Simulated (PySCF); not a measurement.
Ga(F)(OH)2(SH2) (FGaH4O2S), SMILES S.[OH][Ga]([OH])[F] (of its parts, which are bonded in the computed structure), neutral, multiplicity 1. Atoms are numbered in the order given.

```xyz
9

Ga     0.4563     0.0012    -0.2766
F      0.7972     1.5722     0.4736
O      1.5583    -1.3645     0.0772
H      2.1708    -1.1718     0.7990
O     -0.4875     0.0314    -1.8057
H     -0.1605    -0.6000    -2.4593
S     -1.7457    -0.1822     1.1526
H     -1.5937     1.1430     1.3892
H     -2.3741     0.0208    -0.0313
```
Charge 0, spin multiplicity 1.

Coordinates come from a B3LYP-D3(BJ)/def2-SVP optimisation. The structure was generated by enumeration; whether it is a known compound was not checked. The values are those of a single conformer.

All values below come from PBE0/pcSseg-1 (PySCF).

GIAO shieldings, no solvent; atoms listed in one row are averaged. δ = σ(ref) − σ: ¹⁹F against CFCl3 (σ = 167.2 ppm); ¹⁷O against H2O (σ = 334.2 ppm); ¹H against TMS (σ = 31.56 ppm); ³³S against H2S (σ = 716.7 ppm), references at their B3LYP-D3(BJ)/def2-TZVP geometries, non-relativistic.

Computed chemical shifts:
```csv
nucleus,atoms,count,δ (ppm)
¹⁹F,F2,1,-168.3
¹⁷O,O5,1,38.1
¹⁷O,O3,1,30.8
¹H,H9,1,3.55
¹H,H8,1,3.28
¹H,H6,1,1.66
¹H,H4,1,1.42
³³S,S7,1,51.5
```
